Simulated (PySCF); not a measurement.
ClMg (SMILES [Mg][Cl]), doublet, geometry from GFN2-xTB (such geometries of metal compounds can be far from the true shape) (the spin is typed, not shown lowest).

The PySCF input:
```python
from pyscf import gto, scf, dft

mol = gto.M(
    atom='''
Mg   -0.00000000   -0.00000000   -1.26784659
Cl    0.00000000    0.00000000    0.89495053
''',
    basis='cc-pvdz',
    spin=1,
    verbose=4,
)

mf = dft.UKS(mol)
mf.xc = 'blyp'
mf = mf.density_fit(auxbasis='def2-universal-jkfit')
mf.kernel()
```

Problem. What does this run give for the number of basis functions, total energy, dipole moment, HOMO energy, <S^2>?

Solution. 
The number of basis functions is 36, the total energy is -660.325698 Ha and the dipole moment is 2.90 D. The HOMO energy comes out as -4.67 eV. The <S^2> is 0.750.

These values belong to the state on which the SCF converged, which isn't shown to be the lowest.
